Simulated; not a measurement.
Reaction (ligand exchange at the Si–N bond): `CC1[SiH2]N1[SiH3]` + `CC(N)N` → `CC(N)N[SiH3]` + `CC1N[SiH2]1`

Calculated with an electronic-structure code (gas phase, PBE0-D4/def2-TZVP geometries, no zero-point term in ΔE). CCSD(T)/CBS adds triple-zeta CCSD(T) − MP2 to the extrapolated MP2 energy (def2 sets, frozen cores). Functionals use def2-TZVPP. B3LYP here is the variant with VWN-RPA as its local correlation; programs differ in this. Each species was taken in one conformer, which may not be the lowest.

`CC1[SiH2]N1[SiH3]`:

```xyz
14

C     0.222    1.902    0.130
C    -0.470    0.669   -0.384
Si    0.154   -0.403   -1.738
N     0.176   -0.639   -0.052
Si   -0.053   -1.651    1.306
H     1.291    1.880   -0.096
H    -0.206    2.799   -0.324
H     0.114    1.992    1.216
H    -1.551    0.676   -0.221
H    -0.768   -1.205   -2.576
H     1.445   -0.133   -2.412
H     0.468   -1.010    2.545
H    -1.496   -1.954    1.543
H     0.676   -2.923    1.063
```

`CC(N)N`:

Z-matrix (Å, degrees):
```
C
C 1 1.521
H 1 1.095 2 111.5
H 1 1.092 2 110.6 3 119.9
H 1 1.093 2 109.8 3 -120.0
N 2 1.450 1 114.9 3 -179.1
N 2 1.450 1 109.0 3 61.9
H 2 1.103 1 108.1 3 -61.1
H 6 1.012 2 110.7 1 60.7
H 6 1.015 2 109.1 1 -58.0
H 7 1.012 2 111.2 1 -57.7
H 7 1.013 2 109.6 1 -177.6
```

`CC(N)N[SiH3]`:

Z-matrix (Å, degrees):
```
C
C 1 1.519
H 1 1.096 2 110.1
H 1 1.091 2 110.7 3 119.1
H 1 1.091 2 110.8 3 -119.6
N 2 1.446 1 109.0 3 64.2
N 2 1.458 1 112.3 3 -63.0
H 2 1.097 1 108.5 3 -179.8
H 6 1.014 2 110.4 1 -54.8
H 6 1.013 2 109.8 1 -172.9
Si 7 1.718 2 123.7 1 -97.6
H 7 1.010 2 112.9 1 55.3
H 11 1.486 7 107.6 2 -172.3
H 11 1.496 7 115.6 2 67.3
H 11 1.488 7 108.3 2 -52.4
```

`CC1N[SiH2]1`:

Z-matrix (Å, degrees):
```
C
C 1 1.504
H 1 1.092 2 111.0
H 1 1.095 2 110.9 3 119.5
H 1 1.093 2 110.8 3 -120.4
N 2 1.495 1 115.4 3 -46.5
Si 2 1.836 1 126.8 3 25.7
H 2 1.093 1 113.5 3 178.1
H 6 1.010 2 116.3 1 -121.2
H 7 1.482 2 118.7 1 151.4
H 7 1.479 2 124.3 1 -4.5
```

| level | ΔE (kJ/mol) | difference from CCSD(T)/CBS |
| --- | --- | --- |
| PBE-D4 | 17.9 | -5.5 |
| r2SCAN-D4 | 20.2 | -3.2 |
| PBE0-D4 | 21.0 | -2.4 |
| B3LYP-D4 | 22.8 | -0.6 |
| ωB97X-V | 21.1 | -2.3 |
| ωB97M-V | 20.8 | -2.6 |
| B2PLYP | 22.4 | -1.0 |
| r2SCAN | 19.9 | -3.5 |
| PBE0 | 19.9 | -3.5 |
| B3LYP | 20.7 | -2.7 |
| HF/def2-TZVPP | 29.3 | 5.9 |
| SCS-MP2/def2-TZVPP | 25.2 | 1.8 |
| CCSD/def2-TZVPP | 23.9 | 0.5 |
| MP2/def2-QZVPP | 25.4 | 2.0 |
| HF/CBS(def2) | 30.0 | 6.6 |
| CCSD/CBS(def2) | 24.5 | 1.1 |
| CCSD(T)/CBS | 23.4 | 0 |

Largest T1 diagnostic among the species: 0.012.

From PBE to PBE0 (25 % exact exchange), in def2-TZVPP and without D4, ΔE moves by +3.2 kJ/mol. In def2-TZVPP, CCSD(T) changes the Hartree–Fock value by −6.5 kJ/mol (the triples alone add −1.1 kJ/mol) and MP2 changes it by −4.4 kJ/mol.

CCSD(T)/CBS has its own doubt, a few kJ/mol and more with outer-core shells, so smaller differences from it don't rank the levels.

Wall times of runs on species here (11 to 15 atoms): PBE-D4/def2-TZVPP single point (4 runs), 3.2 to 4 s each; B3LYP-D4/def2-TZVPP single point (4 runs), 6 to 7 s each; wB97X-V/def2-TZVPP single point (4 runs), 9 to 12 s each; wB97M-V/def2-TZVPP single point (4 runs), 14 to 17 s each; PBE0-D4/def2-TZVP relaxation (4 runs), 26 to 63 s each; CCSD(T)/def2-TZVPP single point (4 runs), 4.6 to 18 min each. They ran on 2 to 4 threads of various Arm Neoverse and Intel Xeon processors. The hosts were shared, and the program was a development build.
